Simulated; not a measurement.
Values are calculated unless marked as measured or tabulated.
A nucleus of charge 92.5 with 92 electrons, configuration [Rn] 5f3 6d1 7s2.

Code: a radial shooting solver on a logarithmic mesh with Libxc functionals. Model: non-relativistic Kohn-Sham, BLYP, spin-polarised, spherical densities, point nucleus; open shells are filled with parallel spins first (spin-orbit coupling, left out, can overturn this in heavy ions); relativity is left out, which matters for an element this heavy.

Energy parts (eV):
total: -707537.57
kinetic: 707419.28
electron-nucleus: -1677730.50
Hartree: 274738.94
exchange-correlation: -11965.28

Orbitals (lengths in bohr, moments of r in powers of bohr):
orbital  occ.  eigenvalue (eV)      <r>   <1/r>       <r^4>      <r^2>
1s down     1        -101605.8  0.01635   91.94   3.207e-07  0.0003569
1s up       1        -101605.8  0.01635   91.94   3.207e-07  0.0003569
2s up       1        -17643.42  0.06840   21.80  0.00005015   0.005480
2s down     1        -17643.38  0.06840   21.81  0.00005015   0.005480
2p up       3        -17073.43  0.05768   21.85  0.00003107   0.004022
2p down     3        -17073.40  0.05768   21.85  0.00003107   0.004022
3s up       1        -4456.725   0.1703   8.588    0.001611    0.03300
3s down     1        -4456.292   0.1703   8.588    0.001611    0.03300
3p up       3        -4177.593   0.1614   8.554    0.001397    0.03010
3p down     3        -4177.196   0.1614   8.554    0.001397    0.03009
3d up       5        -3655.878   0.1398   8.505   0.0008910    0.02276
3d down     5        -3655.581   0.1398   8.505   0.0008909    0.02276
4s up       1        -1130.371   0.3631   3.891     0.03114     0.1482
4s down     1        -1130.197   0.3631   3.891     0.03113     0.1482
4p up       3        -1001.407   0.3625   3.815     0.03202     0.1487
4p down     3        -1001.220   0.3625   3.815     0.03200     0.1487
4d up       5        -760.9032   0.3585   3.665     0.03327     0.1476
4d down     5        -760.6757   0.3585   3.665     0.03324     0.1475
4f up       7        -427.7210   0.3452   3.429     0.03402     0.1390
4f down     7        -427.3679   0.3451   3.429     0.03395     0.1389
5s up       1        -252.0928   0.7494   1.807      0.5485     0.6266
5s down     1        -250.4880   0.7484   1.810      0.5455     0.6249
5p up       3        -202.1200   0.7812   1.717      0.6648     0.6838
5p down     3        -200.4241   0.7800   1.721      0.6611     0.6818
5d up       5        -114.8022   0.8680   1.518       1.091     0.8537
5d down     5        -112.9321   0.8666   1.521       1.087     0.8513
6s up       1         -41.9048    1.651  0.7825       13.23      3.041
6s down     1         -40.3236    1.662  0.7767       13.62      3.080
6p up       3         -27.6449    1.847  0.6951       21.69      3.830
6p down     3         -26.2563    1.865  0.6877       22.71      3.907
5f up       3         -16.7910    1.242   1.056       6.671      1.848
5f down     0         -14.8623    1.254   1.050       7.214      1.895
6d up       1          -7.7185    2.677  0.4776       118.6      8.308
6d down     0          -6.8885    2.774  0.4615       141.4      8.968
7s up       1          -6.1568    4.234  0.2938       597.8      20.08
7s down     1          -5.8545    4.341  0.2857       661.9      21.11

The highest occupied level is 7s down at -5.855 eV. The configuration is held as typed, so some empty levels lie below it. The electron density at the nucleus is 5.714e+05 e/bohr^3. Spin moment in Bohr magnetons: 4. Virial ratio -V/T = 2.00017. The spin density at the nucleus is -0.027 e/bohr^3 (1s 0.000, 2s -0.167, 3s -0.445, 4s 0.167, 5s -2.111, 6s 1.688, 7s 0.842). Summed over all electrons, <r^2> = 103.4 bohr^2, which gives a Langevin (diamagnetic) susceptibility term of -81.9 x 10^-6 cm^3/mol.

The run behind this took 0.26 s of wall time on one thread (processor not recorded).
